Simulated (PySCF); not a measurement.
**ThO2(N2)5: from a saddle point downhill**

PySCF 2.14.0, RKS BP86, Th Stuttgart RSC 1997 with ECP60, O def2-SVP, N def2-SVP; non-relativistic Hamiltonian with scalar-relativistic core potentials where named; density fitting; no spin-orbit coupling. Relaxed within the symmetry of its start, the geometry (D5h) is

```xyz
13

Th    0.0000    0.0000    0.0000
O     0.0000    0.0000    1.9329
O     0.0000    0.0000   -1.9329
N     2.8362    0.0000    0.0000
N     3.9505    0.0000    0.0000
N     0.8764    2.6973    0.0000
N     1.2208    3.7572    0.0000
N    -2.2945    1.6671    0.0000
N    -3.1960    2.3221    0.0000
N    -2.2945   -1.6670    0.0000
N    -3.1961   -2.3220    0.0000
N     0.8764   -2.6973    0.0000
N     1.2208   -3.7572    0.0000
```

and its lowest harmonic modes are -84, -84, 15, 15, 23, 27 cm⁻¹ (negative: unstable). It was moved along the lowest mode and relaxed again, within the group Cs that the move left.

Where does it end, and how much lower?

In Cs, 0.023 eV lower, after 12 steps:
```xyz
13

Th    0.0212   -0.0239    0.0000
O    -0.2303    0.2360    1.8998
O    -0.2303    0.2360   -1.8998
N     2.8356   -0.0557    0.0000
N     3.9514   -0.0660    0.0000
N     0.9507    2.6857    0.0000
N     1.2612    3.7546    0.0000
N    -2.3472    1.6338    0.0000
N    -3.2436    2.2934    0.0000
N    -2.2601   -1.7281    0.0000
N    -3.1831   -2.3513    0.0000
N     0.8888   -2.6897    0.0000
N     1.2465   -3.7473    0.0000
```

How do the contacts change?


| contact | saddle (Å) | end (Å) |
| --- | --- | --- |
| Th1–O2 (O) | 1.933 | 1.934 |
| Th1–O3 (O) | 1.933 | 1.934 |
| Th1–N4 (N2) | 2.836 | 2.815 |
| Th1–N6 (N2) | 2.836 | 2.865 |
| Th1–N8 (N2) | 2.836 | 2.891 |
| Th1–N10 (N2) | 2.836 | 2.848 |
| Th1–N12 (N2) | 2.836 | 2.803 |


No frequency check is given for the end, and other unstable modes may remain.

No other spin state of this charge was computed.

State: singlet.

Timing: 3 timed runs behind this (inputs of 13 atoms) took 2.7 to 4.1 min of wall time each, on 4 threads of Arm Neoverse V1. The hosts were shared with other jobs.
